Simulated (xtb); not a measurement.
Al(F)2(vinyl) (C2H3AlF2), SMILES C=[CH][Al]([F])[F]. All values are semi-empirical tight-binding results from xtb (GFN2-xTB unless named), good for trends rather than for accurate numbers. Geometry optimised at GFN2-xTB. Other conformers were not sampled.

Optimised geometry:

Bond lengths (Å): Al1–F2 1.648, Al1–F3 1.649, Al1–C4 1.963, C4–C5 1.328, C4–H6 1.086, C5–H7 1.082, C5–H8 1.080. Bond angles (°): F2–Al1–F3 116.4, F2–Al1–C4 123.3, F3–Al1–C4 120.3, Al1–C4–C5 119.9, Al1–C4–H6 120.6, C5–C4–H6 119.5, C4–C5–H7 122.6, C4–C5–H8 121.5, H7–C5–H8 115.9.
Charge 0, spin multiplicity 1.

For metal compounds this method's bond lengths and energies can be far off.

```json
{
 "point_group_as_xtb_finds_it": "Cs",
 "orbital_gap": "4.41 eV",
 "zero_point_energy": "28.2 kcal/mol",
 "G − E(el) at 298.15 K (modified RRHO)": "8.8 kcal/mol"
}
```

Computed atomic charges and the Wiberg bond orders between heavy atoms:
charges (e) Al1 0.48, F2 -0.25, F3 -0.26, C4 -0.11, C5 -0.06, H6 0.07, H7 0.06, H8 0.07. Bond orders Al1–F2 1.24, Al1–F3 1.23, Al1–C4 1.02, C4–C5 1.93.
